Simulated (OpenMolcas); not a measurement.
Pa4+: effect of the metal basis and ligand basis

Pa4+ with 8 ligands (fluoride) in cubic eightfold coordination (Oh) at 2.32 Å. A charge of +0.5 e stands 3.2 Å behind each ligand.

```json
{"Program": "OpenMolcas 26.06", "Method": "CASSCF", "Spin-orbit coupling": "state interaction with AMFI integrals over the reference wave functions"}
```

Fixed: active space 1 electron in 7 orbitals (5f), DKH2 Hamiltonian.

States (labels of O, the rotations of Oh). Energies in cm-1 above the lowest state or level, χT in cm3 K/mol; under a threefold ground state the first gap can be a small split of the lowest multiplet, not the spin-orbit step.

```
Run   Metal basis  Ligand basis  Ground state  First state of that spin  First gap with spin-orbit (degeneracies)  Width of lowest J  χT at 300 K                     Cost
  A  ANO-RCC-VDZP  ANO-RCC-VDZP           2T2                 2T1 244.5                               1211 (4, 2)               1211        0.543  roughly 30 core-seconds
  B  ANO-RCC-VTZP  ANO-RCC-VDZP           2T2                 2T1 202.6                               1251 (4, 2)               1251        0.540  roughly 60 core-seconds
  C  ANO-RCC-VTZP  ANO-RCC-VTZP           2T2                 2T1 180.8                               1255 (4, 2)               1255        0.539   roughly 3 core-minutes
```

Against A, the width of the lowest J multiplet changes by +3.3 % in B, +3.6 % in C.

Costs are those of the RASSCF and RASSI steps.

No measured value stands beside these numbers; the geometry was imposed, not optimised, and the real ion may take another.

Hardware for the timed runs behind this: one thread of Arm Neoverse V1. The hosts were shared with other jobs.
